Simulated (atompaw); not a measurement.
Plane-wave convergence, PAW (atompaw) potential for radium (Ra)

- Element: radium
- Generator: atompaw 4.2.0.5
- Type: PAW
- Functional: PBE
- Relativity: scalar-relativistic
- Frozen core: [Xe] 4f14 5d10
- Valence charge: 10
- Reference configuration: 6s2 6p6 6d0 7s2 7p0
- Partial waves: 6s (bound): rc 2.55 bohr; 7s (bound): rc 3.00 bohr; 6p (bound): rc 2.75 bohr; 7p (bound, empty): rc 3.00 bohr; 6d (bound, empty): rc 3.00 bohr; 6d channel at 0.25 Ry: rc 3.00 bohr
- Local potential: troulliermartins scheme with l = 3 at 0 Ry, radius 2.85 bohr
- Core correction: smooth core density matched at 2.80 bohr
- Augmentation charge: gaussian compensation charge, radius 2.90 bohr; PAW radius 3.00 bohr; waves and projectors: custom rrkj vanderbiltortho

The pseudo-atom Hamiltonian at the reference potential is diagonalised in spherical Bessel functions j_l(qr) that vanish at 20 bohr, with q² up to the cutoff. All-electron valence levels (Ry): 6s -2.5699, 7s -0.2412, 6p -1.2186, 7p -0.0741, 6d -0.0964.

**Question.** How do the lowest levels (Ry) of each channel move with the cutoff, and are there ghosts?

**Answer.**

```csv
cutoff (Ry),s #1,s #2,s #3,s #4,p #1,p #2,p #3,d #1,f #1,f #2,Σ f·Δε (mRy)
8,-2.5692,-0.2450,0.0010,0.1250,-1.2149,-0.0708,0.0543,-0.0953,0.0831,0.1860,30.9
10,-2.5701,-0.9249,-0.2399,0.0020,-1.2179,-0.0727,0.0533,-0.0962,0.0831,0.1854,6.9
12,-2.5751,-2.5012,-0.2410,0.0019,-1.2184,-0.0737,0.0528,-0.0964,0.0830,0.1845,11.4
18,-4.0544,-2.5699,-0.2412,0.0018,-1.2185,-0.0740,0.0527,-0.0964,0.0826,0.1803,0.4
21,-4.2403,-2.5699,-0.2412,0.0018,-1.2185,-0.0740,0.0527,-0.0964,0.0824,0.1777,0.2
25,-4.3197,-2.5699,-0.2412,0.0018,-1.2185,-0.0740,0.0527,-0.0964,0.0822,0.1738,0.1
400,-4.3583,-2.5699,-0.2412,0.0018,-1.2186,-0.0740,0.0526,-0.0964,0.0820,0.1709,0.0
```

Result: ghost state, extra bound levels that the all-electron valence spectrum of the same l lacks: s at -59.3 eV (a true bound ghost makes a file unfit for plane-wave use); 10 mRy is reached at 15 Ry and 1 mRy at 18 Ry.

The atompaw run behind this took 12 s of wall time on one thread (processor not recorded).
